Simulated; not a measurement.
Single points on Ga(NH3)Me3 (C₃H₁₂GaN).

```yaml
crystal:
  periodic: [false, false, false]
  atoms:
    - {symbol: C, position_ang: [1.985792, 0.006248, -0.627342]}
    - {symbol: C, position_ang: [-0.993692, 1.721824, -0.620007]}
    - {symbol: C, position_ang: [-0.989607, -1.716361, -0.641183]}
    - {symbol: Ga, position_ang: [0.000480, 0.002128, -0.340587]}
    - {symbol: N, position_ang: [-0.002434, -0.011577, 1.862495]}
    - {symbol: H, position_ang: [-0.959084, 0.030721, 2.238360]}
    - {symbol: H, position_ang: [0.513590, 0.791698, 2.245524]}
    - {symbol: H, position_ang: [0.436274, -0.864171, 2.235151]}
    - {symbol: H, position_ang: [2.215860, -0.019391, -1.713808]}
    - {symbol: H, position_ang: [2.481447, -0.880118, -0.176667]}
    - {symbol: H, position_ang: [2.473049, 0.917336, -0.219242]}
    - {symbol: H, position_ang: [-1.076600, 1.944383, -1.705183]}
    - {symbol: H, position_ang: [-0.478246, 2.589997, -0.156252]}
    - {symbol: H, position_ang: [-2.030010, 1.684159, -0.221664]}
    - {symbol: H, position_ang: [-2.003512, -1.707007, -0.186927]}
    - {symbol: H, position_ang: [-0.442766, -2.597859, -0.243711]}
    - {symbol: H, position_ang: [-1.130553, -1.892010, -1.728967]}
basis:
  gaussian: {orbitals: def2-TZVP, initial_orbitals: start.molden}
hamiltonian: {xc: {name: BHLYP}, dispersion: d4}
scf: {omitted_lower_state_checks: [starts]}
output: {orbitals: {seedname: orbitals}}
```

The file start.molden holds the orbitals of an earlier run on this structure, at another level or in another basis.

```sh
$ dft run in.yaml --threads 4 --pin off --events-out ev --progress --plain --max-ram 4787MiB
```

Shortened log:

```
Functional definition: BHLYP
1813 factors; their error is unknown
mean field evaluation 1: about -57173.3121 eV, gradient 9.5e0 eV
mean field evaluation 2: about -57173.4157 eV, gradient 1.4e-1 eV
mean field evaluation 4: about -57173.8025 eV, gradient 3.5e-4 eV
mean field -57173.80251800 eV, -2101.0984887413 hartree, gradient 1.3e-5 eV, S^2 0.000000; 0 other end points of the search recorded, 0 dependent functions left out
reference -57173.80274685 eV, -2101.0984971513 hartree; 34, 34 occupied and 210, 210 virtual orbitals, 1813 factors
Total energy: -57174.22785656 eV, -2101.1141196450 hartree
Checks for a lower state left out: starts
```

Hardware: 4 threads of Arm Neoverse V2 on a shared host. Wall time 3.5 s, peak host memory 0.8 GiB.

First input, but with `gaussian: {orbitals: def2-SVP, initial_orbitals: start.molden}`, `correlation: {method: ccsd_t}` and without the key `hamiltonian` (abridged; 26 s):

```
Functional definition: HF
mean field -57087.71795673 eV, -2097.9349394649 hartree, gradient 6.6e-7 eV, S^2 0.000000
13 core orbitals not correlated: weight in the atoms' cores, before any rotation towards them, 1.000 or more for the frozen orbitals, at most 0.000 for the correlated occupied ones
second order -23.32199492 eV of doubles, -0.00000000 eV of singles
cycle   1  -24.07708630 eV  change   -7.6e-1 eV  update   1.1e-1
cycle   2  -24.74707365 eV  change   -6.7e-1 eV  update   3.2e-2
cycle   3  -24.87191886 eV  change   -1.2e-1 eV  update   1.4e-2
cycle   4  -24.87698711 eV  change   -5.1e-3 eV  update   3.2e-3
cycle   5  -24.87718551 eV  change   -2.0e-4 eV  update   1.1e-3
cycle   6  -24.87703660 eV  change    1.5e-4 eV  update   2.8e-4
cycle   7  -24.87705584 eV  change   -1.9e-5 eV  update   9.9e-5
cycle   8  -24.87705684 eV  change   -1.0e-6 eV  update   2.8e-5
perturbative correction -0.72141316 eV, -0.0265114447 hartree
Total energy: -57113.31642674 eV, -2098.8756658863 hartree
Checks for a lower state left out: starts
```

As the first input, with `hamiltonian: {xc: pbe, dispersion: d4}`, `output: {forces: true, orbitals: {seedname: orbitals}}` (abridged; 2.7 s):

```
Functional definition: PBE
mean field -57162.95179889 eV, -2100.6997321690 hartree, gradient 1.7e-5 eV, S^2 0.000000
Total energy: -57163.29212896 eV, -2100.7122390684 hartree
Atom 0 force     0.323391    -0.002985    -0.077575 eV/Å
Atom 1 force    -0.158177     0.282646    -0.076302 eV/Å
Atom 2 force    -0.164534    -0.277672    -0.079954 eV/Å
Atom 3 force    -0.000189    -0.000138    -0.010799 eV/Å
Atom 4 force    -0.000581    -0.002439     0.359674 eV/Å
Atom 5 force     0.209996    -0.009200    -0.108459 eV/Å
Atom 6 force    -0.113355    -0.176081    -0.110084 eV/Å
Atom 7 force    -0.096100     0.187590    -0.107952 eV/Å
Atom 8 force    -0.056179     0.008762     0.288710 eV/Å
Atom 9 force    -0.133796     0.237420    -0.115291 eV/Å
Atom 10 force    -0.131057    -0.243486    -0.103211 eV/Å
Atom 11 force     0.017686    -0.056101     0.288594 eV/Å
Atom 12 force    -0.137848    -0.233674    -0.119035 eV/Å
Atom 13 force     0.277589     0.009250    -0.100622 eV/Å
Atom 14 force     0.272223    -0.001684    -0.116321 eV/Å
Atom 15 force    -0.145746     0.236315    -0.100311 eV/Å
Atom 16 force     0.036676     0.041477     0.288936 eV/Å
Dipole moment:    -0.001228    -0.005708     0.923319 e Å
Checks for a lower state left out: starts
```

The first input with `hamiltonian: {xc: r2scan, dispersion: d4}` (abridged; 4.5 s):

```
Functional definition: r2SCAN
mean field -57174.49987858 eV, -2101.1241162697 hartree, gradient 1.3e-5 eV, S^2 0.000000
Total energy: -57174.59156412 eV, -2101.1274856513 hartree
Checks for a lower state left out: starts
```

Geometry: PBE-D4/def2-SVP.

Correlated methods freeze 13 core orbitals; core or outer-core shells of Ga are correlated, in sets that lack core-valence functions.
